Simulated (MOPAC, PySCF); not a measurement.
ortho-P2B10H10, neutral singlet in the gas phase. 

Cartesian coordinates (Å):
```xyz
22

P     -1.0509     1.7390     0.9542
P      0.6849     2.0702    -0.5331
B     -0.5486    -1.3560     0.4355
B      1.0095    -0.7109     1.0198
B     -1.0941     1.0936    -1.0333
B      0.8900     1.0299     1.2680
B     -0.5146    -0.0669     1.6534
B      0.7848    -1.1016    -0.7071
B     -0.8787    -0.6503    -1.1703
B      0.4835     0.3906    -1.6177
B      1.6814     0.3521    -0.2282
B     -1.7125    -0.0284     0.2640
H     -0.9398    -2.4474     0.7425
H      1.7443    -1.3271     1.7402
H     -1.8099     1.7680    -1.7185
H      1.4802     1.6623     2.0977
H     -0.8637    -0.1844     2.7959
H      1.3679    -2.0071    -1.2348
H     -1.4992    -1.2229    -2.0220
H      0.8247     0.5909    -2.7510
H      2.8577     0.5256    -0.3928
H     -2.8968    -0.1192     0.4378
```
Charge 0, spin multiplicity 1.

All levels are single points at this geometry (PBE0-D3(BJ)/def2-SVP); Pople sets use spherical d functions. Orbital energies aren't observables, and empty levels follow the basis.

PM6 in MOPAC gives HOMO (eV) = -10.72.

Question: Estimate the HOMO (eV) from each of these levels: B3LYP-D3(BJ)/def2-SVPD in PySCF; PBE-D3(BJ)/def2-SVPD in PySCF; ωB97X-D3(BJ)/def2-SVPD in PySCF; B3LYP/6-31G* in PySCF; PBE/6-31G* in PySCF; AM1 in MOPAC; PM3 in MOPAC; PM7 in MOPAC.

Answer: 
| level | HOMO (eV) |
|---|---|
| B3LYP-D3(BJ)/def2-SVPD in PySCF | -8.43 |
| PBE-D3(BJ)/def2-SVPD in PySCF | -7.48 |
| ωB97X-D3(BJ)/def2-SVPD in PySCF | -10.96 |
| B3LYP/6-31G* in PySCF | -8.29 |
| PBE/6-31G* in PySCF | -7.34 |
| AM1 in MOPAC | -10.64 |
| PM3 in MOPAC | -10.22 |
| PM7 in MOPAC | -10.88 |
